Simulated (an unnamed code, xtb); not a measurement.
**A geometry optimisation of CH3BrClSi+ with r2SCAN-D4/def2-SVP**

The starting geometry of this gas-phase singlet has its atoms placed at random.

```yaml
atoms:
  - { symbol: C, position_ang: [0.2950, 2.2155, -0.0907] }
  - { symbol: Br, position_ang: [0.7538, 0.0428, 0.5877] }
  - { symbol: Cl, position_ang: [-1.6656, 0.7552, 0.0601] }
  - { symbol: Si, position_ang: [1.7172, 0.7088, -1.3825] }
  - { symbol: H, position_ang: [-0.5397, 0.7612, 1.1633] }
  - { symbol: H, position_ang: [0.6744, -0.4448, 1.9213] }
  - { symbol: H, position_ang: [-1.4098, -0.8236, 0.2312] }
```

Question: One run relaxed it with r2SCAN-D4/def2-SVP. What is a likely outcome?

Answer: It loosens into CH2BrSi + ClH, which stay close as a complex (formulas without charges). Distances that change by over a tenth: Br2–Cl3 (2.58 → 3.39 Å), Cl3–H7 (1.61 → 1.30 Å). Contacts that open: Br2–Si4 (2.29 → 3.09 Å), Br2–H5 (1.59 → 2.53 Å), Cl3–H5 (1.58 → 4.19 Å). Contacts that close: C1–Br2 (2.32 → 1.93 Å), C1–Si4 (2.44 → 1.75 Å), C1–H5 (2.09 → 1.10 Å).

The energy falls by 11.60 eV over 52 steps:

```
step  E − E(last) (eV)
   1            11.605
   7             2.913
  12             0.434
  18             0.352
  24             0.333
  29             0.117
  35             0.004
  41             0.001
  46             0.000
  52             0.000
```

Final geometry (Å):

```yaml
atoms:
  - { symbol: C, position_ang: [1.2098, 1.0648, -0.6067] }
  - { symbol: Br, position_ang: [1.0742, -0.4107, 0.6330] }
  - { symbol: Cl, position_ang: [-2.1862, 0.3089, 1.2136] }
  - { symbol: Si, position_ang: [1.9401, 2.5041, 0.0778] }
  - { symbol: H, position_ang: [0.8844, 0.7553, -1.6088] }
  - { symbol: H, position_ang: [-0.4302, -0.2487, 1.0078] }
  - { symbol: H, position_ang: [-2.6668, -0.7586, 1.7736] }
```

From the same start GFN2-xTB reaches the same bonding as this run.

From so rough a start the end depends on the optimiser's path, so another program may land elsewhere. No frequencies were run, so the end isn't proven a minimum. Run with the unnamed code, 3.7 min on 1 thread of Intel(R) Xeon(R) Platinum 8259CL CPU @ 2.50GHz (Skylake/Cascade Lake) (shared host).
